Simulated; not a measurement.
All-electron atom: Hs5+ in [Rn] 5f14 6d3. Calculated with a radial shooting solver on a logarithmic mesh with Libxc functionals: scalar-relativistic Kohn-Sham, SCAN, spin-polarised, spherical densities, finite nucleus; open shells are filled with parallel spins first (spin-orbit coupling, left out, can overturn this in heavy ions); meta-GGA in the generalised Kohn-Sham scheme; Fermi nuclear charge, rms radius 5.97 fm (estimated from 0.836 A^(1/3) + 0.57 fm).

X-ray form factor f0, the Fourier transform of the density (f0(0) = 103):

| sin(theta)/lambda (1/angstrom) | f0 (electrons) |
|---|---|
| 0.05 | 102.212 |
| 0.1 | 99.958 |
| 0.15 | 96.528 |
| 0.2 | 92.307 |
| 0.25 | 87.679 |
| 0.3 | 82.957 |
| 0.4 | 74.017 |
| 0.5 | 66.290 |
| 0.6 | 59.822 |
| 0.8 | 49.863 |
| 1 | 42.674 |
| 1.25 | 36.138 |
| 1.5 | 31.153 |
| 2 | 23.322 |

Time and hardware: the run behind this needed 0.34 s on one thread (processor not recorded).
